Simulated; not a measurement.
Consider the substitution at a C–C bond: `N#CC1CCCC1` + `OC(F)[SiH3]` → `N#COC(F)[SiH3]` + `C1CCCC1`.

Program: an electronic-structure code. Geometries: PBE0-D4/def2-TZVP. ΔE: electronic, gas phase. CBS: MP2 limit from def2 TZ/QZ plus the TZ coupled-cluster correction, frozen cores. Functionals use def2-TZVPP. B3LYP here is the variant with VWN-RPA as its local correlation; programs differ in this. One conformer a species, not always the lowest.

```tsv
level	ΔE (kcal/mol)	difference from CCSD(T)/CBS
PBE-D4	20.4	-3.8
r2SCAN-D4	21.2	-3.0
PBE0-D4	21.7	-2.5
B3LYP-D4	21.3	-2.9
ωB97X-V	22.2	-2.0
B2PLYP	21.8	-2.4
PBE	19.8	-4.4
r2SCAN	21.0	-3.2
HF/def2-TZVPP	21.7	-2.5
CCSD/def2-TZVPP	23.3	-0.9
CCSD(T)/def2-TZVPP	23.2	-1.0
HF/def2-QZVPP	21.7	-2.5
MP2/def2-QZVPP	25.3	1.1
SCS-MP2/def2-QZVPP	24.3	0.1
MP2/CBS(def2)	25.7	1.5
CCSD/CBS(def2)	24.3	0.1
CCSD(T)/CBS	24.2	0
```

Largest T1 diagnostic among the species: 0.014.

The D4 term adds +1.0 kcal/mol with B3LYP and +0.6 kcal/mol with PBE0; it sums over pairs of atoms, weighted by their polarisabilities, and B3LYP, whose exchange is more repulsive, gets the larger term. From PBE to PBE0 (25 % exact exchange), in def2-TZVPP and without D4, ΔE moves by +1.3 kcal/mol. In def2-TZVPP, CCSD(T) changes the Hartree–Fock value by +1.5 kcal/mol (the triples alone add −0.1 kcal/mol) and MP2 changes it by +3.0 kcal/mol.

CCSD(T)/CBS has its own doubt, a few kJ/mol and more with outer-core shells, so smaller differences from it don't rank the levels.

Wall times of runs on species here (9 to 16 atoms): PBE-D4/def2-TZVPP single point (4 runs), 2.7 to 16 s each on 2 to 4 threads, plus one NVIDIA H100 GPU for one of the runs; PBE0-D4/def2-TZVP vibrational analysis (3 runs), 2.2 to 4.1 min each on 2 to 4 threads, plus one NVIDIA H100 GPU for one of the runs. They ran on AMD EPYC 7R13 or Arm Neoverse V1. The hosts and some GPUs were shared, so the times are rough. The program was a development build.
